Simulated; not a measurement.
Reactions of `O=C[SiH]([SiH3])Cl`.

Computed with an electronic-structure code on PBE0-D4/def2-TZVP structures; ΔE is electronic, products minus reactants. CCSD(T)/CBS is the MP2 limit (def2-TZVPP, def2-QZVPP) plus CCSD(T) − MP2 in def2-TZVPP, frozen cores. This one scheme is used for every species. def2 core potentials past Kr. For Ge, In outer-core shells are correlated without core-valence functions, which leaves a few kJ/mol of doubt a bond. Scalar relativity is left out up to krypton. One conformer a species, not always the lowest.

**Question.** Order these by ΔE at CCSD(T)/CBS, lowest first. (An estimate is asked.)
A. `O=C[SiH]([SiH3])Cl` + `[SiH3][SiH]1[CH2][GeH2]1` → `O=C[SiH]([SiH3])[SiH3]` + `Cl[SiH]1[CH2][GeH2]1`
B. `O=C[SiH]([SiH3])Cl` + `[SiH3]P` → `[SiH3]P[SiH3]` + `O=C[SiH2]Cl`
C. `O=C[SiH]([SiH3])Cl` + `N=[CH][AlH][NH2]` → `[NH2][AlH][SiH]([SiH3])Cl` + `N=CC=O`
D. `O=C[SiH]([SiH3])Cl` + NH₃ → `NC=O` + `[SiH3][SiH2]Cl`
E. `O=C[SiH]([SiH3])Cl` + `N#CO` → `N#COC=O` + `[SiH3][SiH2]Cl`
F. `O=C[SiH]([SiH3])Cl` + `[OH][In]([OH])[SH]` → `[OH][In]([SH])[O][SiH3]` + `O=C[SiH2]Cl`

**Answer.** F (-24.3 kcal/mol), D (-12.2 kcal/mol), C (-7.9 kcal/mol), B (-5.9 kcal/mol), E (-3.3 kcal/mol), A (+1.7 kcal/mol).

Largest T1 diagnostic: 0.017, for `N#COC=O`.

Wall times of runs on species here (4 to 13 atoms): PBE0-D4/def2-TZVPP single point (17 runs), 0.3 to 5.5 s each; PBE0-D4/def2-TZVP vibrational analysis (12 runs), 7 s to 3 min each. They ran on 2 to 4 threads of various AMD EPYC, Arm Neoverse and Intel Xeon processors (where recorded). Some hosts were shared, so the times are rough. The program was a development build.
